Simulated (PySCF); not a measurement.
CH₈ClNSi₂. Atoms are numbered in the order given.

```xyz
13

Si     1.1228     0.0210    -0.8114
Cl     1.5478     1.4193     0.6919
N      0.1077    -1.2542    -0.2504
Si    -1.5657    -1.1615     0.2872
C     -2.2104     0.5635    -0.0714
H      0.4642     0.7943    -1.8910
H      2.4128    -0.5648    -1.2540
H      0.6053    -2.1066     0.0011
H     -1.6535    -1.4598     1.7489
H     -2.3860    -2.1901    -0.4212
H     -3.2443     0.6653     0.2950
H     -1.5918     1.3240     0.4309
H     -2.2105     0.7758    -1.1521
```

Coordinates come from a B3LYP-D3(BJ)/def2-SVP optimisation. This is a generated structure with no PubChem entry under its InChIKey; it may be hypothetical. Other conformers were not sampled.

Level of theory: CAM-B3LYP/def2-TZVP run with PySCF.

ESP charges are fitted to the potential on shells at 1.4 to 2.0 van der Waals radii. Atomic charges (e):

```tsv
atom	ESP fit	meta-Löwdin
Si1	0.23	0.81
Cl2	-0.17	-0.34
N3	-0.63	?
Si4	0.69	?
C5	-0.63	-0.60
H6	0.00	?
H7	-0.01	?
H8	0.34	0.24
H9	-0.15	-0.13
H10	-0.16	-0.13
H11	0.16	?
H12	0.17	?
H13	0.17	?
```

Task: Some entries are withheld; supply them. (The exact figures need the calculation; the answer reports its results.)

Result: 
- N3, meta-Löwdin: -0.81
- Si4, meta-Löwdin: 0.79
- H6, meta-Löwdin: -0.11
- H7, meta-Löwdin: -0.11
- H11, meta-Löwdin: 0.13
- H12, meta-Löwdin: 0.13
- H13, meta-Löwdin: 0.13

Task: Give the Mayer and Wiberg (Löwdin basis) orders of the bonds. (Estimate from the structure and the level; the computed values follow.)

Result: 
| bond | Mayer | Wiberg |
|---|---|---|
| Si1–Cl2 | 1.12 | 1.75 |
| Si1–N3 | 1.17 | 1.48 |
| N3–Si4 | 1.03 | 1.34 |
| Si4–C5 | 0.99 | 1.23 |
| Si1–H6 | 0.95 | 0.94 |
| Si1–H7 | 0.95 | 0.94 |
| N3–H8 | 0.90 | 0.88 |
| Si4–H9 | 0.95 | 0.93 |
| Si4–H10 | 0.95 | 0.93 |
| C5–H11 | 0.95 | 0.90 |
| C5–H12 | 0.95 | 0.90 |
| C5–H13 | 0.95 | 0.90 |
